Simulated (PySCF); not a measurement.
## Nuclear quadrupole coupling in Cu(CO)(OMe)

Cu(CO)(OMe), C2H3CuO2 (singlet state).
Geometry (PBE0-D3(BJ)/def2-SVP, Å), atoms numbered from 1 in this order:
```
atom  x, y, z in Å
Cu1    0.2360   -0.2080    1.2190
C2    -0.2383   -0.7944    2.8352
O3    -0.5815   -1.1792    3.8443
O4     0.7052    0.3865   -0.3627
C5     0.1306    0.4162   -1.6089
H6    -0.9039    0.8254   -1.6188
H7     0.0710   -0.5854   -2.0899
H8     0.7191    1.0532   -2.3018
```

Field gradients from the PBE0/pcSseg-1 (pcSseg-2 on Cu) density (PySCF, non-relativistic), principal values in atomic units, ordered |Vxx| ≤ |Vyy| ≤ |Vzz|:

```csv
atom,Vxx,Vyy,Vzz
Cu1,0.3543,0.6321,-0.9865
O3,0.1913,0.2682,-0.4595
O4,-0.7218,-1.0566,1.7784
```

Problem. Find the asymmetry η = (Vxx − Vyy)/Vzz and the couplings χ = eQV/h (234.96 MHz × Q in barn × V in au), with Q(63Cu) = −0.22 b, Q(17O) = −0.0256 b.

Solution. 
| atom | environment | nucleus | η | χzz (MHz) | χxx (MHz) | χyy (MHz) |
| --- | --- | --- | --- | --- | --- | --- |
| Cu1 | copper bonded to C and O | 63Cu | 0.28 | 50.99 | -18.32 | -32.68 |
| O3 | oxygen bonded to C | 17O | 0.17 | 2.764 | -1.151 | -1.613 |
| O4 | oxygen bonded to C and Cu | 17O | 0.19 | -10.70 | 4.34 | 6.36 |

The tensor is traceless: Vxx + Vyy + Vzz = 0.

Problem. What is Vzz at Cu1 in SI units (1 au = 9.71736 × 10²¹ V/m²)?

Solution. -0.9865 au = -9.586 × 10²¹ V/m².

Were the hydrogens deuterons (Q(2H) = 0.00286 b), χzz would run from 180 kHz (H7 and H6) to 183 kHz (H8).

Geometry: PBE0-D3(BJ)/def2-SVP; no solvent, vibrations or thermal averaging. These gradients aren't converged with respect to the basis. Field gradients at transition-metal nuclei can change strongly with the functional.

Cost: the PBE0/pcSseg-1 Cu:pcSseg-2 NMR shielding run behind this (8 atoms in its input) took 67 s on one thread of Intel Xeon at 2.5 GHz, with a peak memory of 0.87 GiB. The host was shared, so the time is rough.
